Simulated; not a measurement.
Excited configurations of the lawrencium ion Lr2+: one electron is placed in a higher orbital outside [Rn] 5f14. The ground configuration is [Rn] 5f14 7s1. Method: scalar-relativistic Kohn-Sham, LDA (Slater exchange, Perdew-Wang correlation), spin-unpolarised, spherical densities, finite nucleus; Fermi nuclear charge, rms radius 5.95 fm (estimated from 0.836 A^(1/3) + 0.57 fm); computed with a radial shooting solver on a logarithmic mesh with Libxc functionals. Excitation = E - E(ground); binding = E(ion) - E, where the ion is the core of charge +3; n* = 3/sqrt(2 binding) in atomic units, and the quantum defect is n - n*.

6d: excitation (eV) 2.823; binding (eV) 19.306; n* 2.518; quantum defect 3.482; eigenvalue (eV) -14.844; <r> (bohr) 2.455
6f: excitation (eV) 14.278; binding (eV) 7.851; n* 3.949; quantum defect 2.051; eigenvalue (eV) -6.255; <r> (bohr) 5.752
7p: excitation (eV) 6.891; binding (eV) 15.239; n* 2.835; quantum defect 4.165; eigenvalue (eV) -12.753; <r> (bohr) 3.902
7d: excitation (eV) 12.773; binding (eV) 9.357; n* 3.618; quantum defect 3.382; eigenvalue (eV) -7.805; <r> (bohr) 5.811
7f: excitation (eV) 16.926; binding (eV) 5.204; n* 4.851; quantum defect 2.149; eigenvalue (eV) -4.327; <r> (bohr) 9.981

The Delta-SCF ionisation energy is 22.130 eV (NIST Atomic Spectra Database: 21.80 eV, theoretical). Self-interaction in the functional shifts the binding energies and quantum defects, so they are the method's values and not measured ones. Spin polarisation and multiplet splitting are left out, so open shells lie too high by an amount that depends on their filling.

Beside tabulated values, note that spin-unpolarised runs miss the spin-polarisation part of the exchange energy of open shells, and scalar-relativistic runs lack spin-orbit coupling.

Timing: 7 timed runs behind this took 0.18 to 0.2 s of wall time each (median 0.2 s), on one thread (processor not recorded).
